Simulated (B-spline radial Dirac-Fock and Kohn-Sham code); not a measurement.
Form factor and incoherent scattering function of Pa

System: neutral protactinium in the configuration 1s2 2s2 2p6 3s2 3p6 3d10 4s2 4p6 4d10 4f14 5s2 5p6 5d10 5f2 6s2 6p6 6d2 7s1 (not the ground configuration).

The run's input, task.json:

```json
{"items": [{
  "Z": 91,
  "q": 0,
  "cfg": [[1, 0, 2], [2, 0, 2], [2, 1, 6], [3, 0, 2], [3, 1, 6], [3, 2, 10], [4, 0, 2], [4, 1, 6], [4, 2, 10], [4, 3, 14], [5, 0, 2], [5, 1, 6], [5, 2, 10], [5, 3, 2], [6, 0, 2], [6, 1, 6], [6, 2, 2], [7, 0, 1]],
  "A": 231,
  "rrms": 5.6995,
  "do": ["scatter"],
  "s": [0.0, 0.05, 0.1, 0.15, 0.2, 0.25, 0.3, 0.35, 0.4, 0.45, 0.5, 0.6, 0.7, 0.8, 0.9, 1.0, 1.1, 1.2, 1.4, 1.6, 1.8, 2.0, 2.5, 3.0, 3.5, 4.0, 5.0, 6.0],
  "pz": [0, 0.1, 0.14, 0.21, 0.3, 0.43, 0.63, 0.9, 1.3, 1.9, 2.7, 3.9, 5.7, 8.2, 12.0, 17.0, 25.0, 35.0, 51.0, 74.0, 110.0],
  "hv_scatter": [2000, 10000, 17479.3, 20000, 30000, 100000, 200000, 500000]
}]}
```

Run with: `python xray_run.py task.json out`

Level of theory: Dirac-Fock densities; a radial finite-basis atomic code. f₀ is the Fourier transform of the spherical electron density, S the Waller-Hartree incoherent function, and s = sin θ/λ.

```
s (Å⁻¹)      f₀       S
      0  91.000   0.000
   0.05  89.193   2.238
    0.1  85.166   5.806
   0.15  80.618   9.121
    0.2  76.095  12.246
   0.25  71.770  15.182
    0.3  67.754  17.969
   0.35  64.088  20.559
    0.4  60.749  22.908
   0.45  57.687  25.041
    0.5  54.852  27.031
    0.6  49.732  30.783
    0.7  45.244  34.315
    0.8  41.329  37.604
    0.9  37.924  40.630
      1  34.941  43.372
    1.1  32.290  45.817
    1.2  29.896  47.985
    1.4  25.720  51.698
    1.6  22.267  54.907
    1.8  19.517  57.819
      2  17.420  60.509
    2.5  14.175  66.366
      3  12.139  70.902
    3.5  10.311  74.224
      4   8.631  76.704
      5   6.241  80.257
      6   5.056  82.727
```

f₀ starts at the number of electrons, 91, and has fallen to half at s ≈ 0.69 Å⁻¹. The sum of ⟨r²⟩ over the electrons is 107.6 bohr². It fixes the forward electron scattering factor, f_e(0) = (a₀/3)Σ⟨r²⟩ = 18.985 Å.

Values without a named source are computed, but for edge energies of neutral atoms, which are taken from tables.
